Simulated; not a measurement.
Q: Db+, 104 electrons, occupied as [Rn] 5f14 6d2 7s2. Calculated with a radial shooting solver on a logarithmic mesh with Libxc functionals: scalar-relativistic Kohn-Sham, PBE, spin-polarised, spherical densities, point nucleus; open shells are filled with parallel spins first (spin-orbit coupling, left out, can overturn this in heavy ions). Some entries of the table are withheld. Estimate them.

orbital  occ.  eigenvalue (hartree)  r(max) (bohr)  <1/r> (bohr^-1)
1s down     1             -5967.563       0.006166            162.0
1s up       1             -5967.563       0.006166            162.0
2s up       1             -1178.029        0.03864            38.15
2s down     1             -1178.027        0.03864            38.15
2p up       3             -919.0103        0.03476            28.72
2p down     3             -919.0091        0.03476            28.72
3s up       1             -309.7633         0.1108            13.77
3s down     1             -309.7630         0.1108            13.77
3p up       3             -240.0282         0.1176            11.20
3p down     3             -240.0279         0.1176            11.20
3d up       5             -192.6086        0.09690            10.19
3d down     5             -192.6078        0.09690            10.19
4s up       1             -85.17944         0.2457            6.024
4s down     1             -85.17847         0.2457            6.024
4p up       3             -62.59252         0.2703            5.038
4p down     3             -62.59164         0.2703            5.038
4d up       5             -44.51834         0.2728            4.531
4d down     5             -44.51726         0.2728            4.531
4f up       7             -26.84430         0.2316            4.186
4f down     7             -26.84333         0.2316            4.186
5s up       1             -20.66660         0.4951            2.815
5s down     1             -20.66418         0.4951            2.815
5p up       3             -13.32672         0.5605            2.345
5p down     3             -13.32479         0.5605            2.345
5d up       5              -6.97846         0.6209            1.982
5d down     5              -6.97665         0.6210            1.982
6s up       1              -3.42890          1.019            1.211
6s down     1              -3.41434          1.018            1.215
6p up       3              -1.68575          1.250           0.9188
6p down     3              -1.65499          1.245           0.9250
5f up       7              -1.18546            (1)            1.463
5f down     7              -1.17770            (2)            1.468
7s up       1              -0.50974          2.522           0.4379
7s down     1              -0.47074          2.545           0.4290
6d up       2              -0.40861          1.788           0.5608
6d down     0              -0.36506          1.778           0.5564

A: 
(1) 5f up r(max) (bohr): 0.7220
(2) 5f down r(max) (bohr): 0.7216

Time and hardware: the run behind this took 0.32 s on one thread (processor not recorded).
